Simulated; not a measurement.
Reactions of `[CH3][Al]([CH3])[SnH3]`.

Gas-phase electronic energies from the program, PBE0-D4/def2-TZVP geometries. CCSD(T)/CBS is the MP2 limit (def2-TZVPP, def2-QZVPP) plus CCSD(T) − MP2 in def2-TZVPP, frozen cores. This one scheme is used for every species. Functionals use def2-TZVPP. B3LYP here is the variant with VWN-RPA as its local correlation; programs differ in this. def2 core potentials past Kr. For Ge, Sn outer-core shells are correlated without core-valence functions, which leaves a few kJ/mol of doubt a bond. Scalar relativity is left out up to krypton. One conformer a species, not always the lowest.

```csv
reaction,B3LYP-D4 (kJ/mol),PBE-D4 (kJ/mol),B2PLYP (kJ/mol),ωB97M-V (kJ/mol),CCSD(T)/CBS(def2) (kJ/mol)
`[CH3][Al]([CH3])[SnH3]` + `C#CN` → `C#C[NH][SnH3]` + `[CH3][AlH][CH3]`,42,54,40,42,44
`[CH3][Al]([CH3])[SnH3]` + `B[NH][GeH3]` → `B[N](C)[GeH3]` + `[CH3][AlH][SnH3]`,75,76,77,78,77
`[CH3][Al]([CH3])[SnH3]` + `S=C1C[SiH2]1` → `CC1[SiH2]C1=S` + `[CH3][AlH][SnH3]`,37,36,40,42,40
`[CH3][Al]([CH3])[SnH3]` + `FCS` → `FC[S][SnH3]` + `[CH3][AlH][CH3]`,-9,-1,-9,-11,-8
`[CH3][Al]([CH3])[SnH3]` + `O[SiH2][SiH3]` → `[SiH3][SiH2][O][SnH3]` + `[CH3][AlH][CH3]`,10,27,9,10,12
`[CH3][Al]([CH3])[SnH3]` + `C#N` → `[CH3][Al]([CH3])[C]#N` + `[SnH4]`,-39,-28,-42,-45,-33
`[CH3][Al]([CH3])[SnH3]` + ethylene → `C=[CH][Al]([CH3])[CH3]` + `[SnH4]`,38,44,37,33,44
`[CH3][Al]([CH3])[SnH3]` + `N=C=O` → `[CH3][Al]([CH3])[N]=C=O` + `[SnH4]`,-114,-94,-117,-116,-107
`[CH3][Al]([CH3])[SnH3]` + H₂ → `[CH3][AlH][CH3]` + `[SnH4]`,28,38,23,23,36
`[CH3][Al]([CH3])[SnH3]` + `C[O][SnH]([OH])[Cl]` → `C[O][SnH]([Cl])[O]C` + `[CH3][AlH][SnH3]`,97,102,101,103,104
```

Largest T1 diagnostic: 0.018, for `N=C=O`.

Wall-clock times of runs on species here (2 to 14 atoms): PBE-D4/def2-TZVPP single point (23 runs), 0.1 to 5.5 s each on 2 to 4 threads, plus one NVIDIA H100 GPU for one of the runs; PBE0-D4/def2-TZVP vibrational analysis (18 runs), 0.15 s to 2.9 min each on 2 to 4 threads, plus one NVIDIA H100 GPU for one of the runs. They ran on various AMD EPYC and Arm Neoverse processors (where recorded). Some hosts and some GPUs were shared with other jobs. The program was a development build.
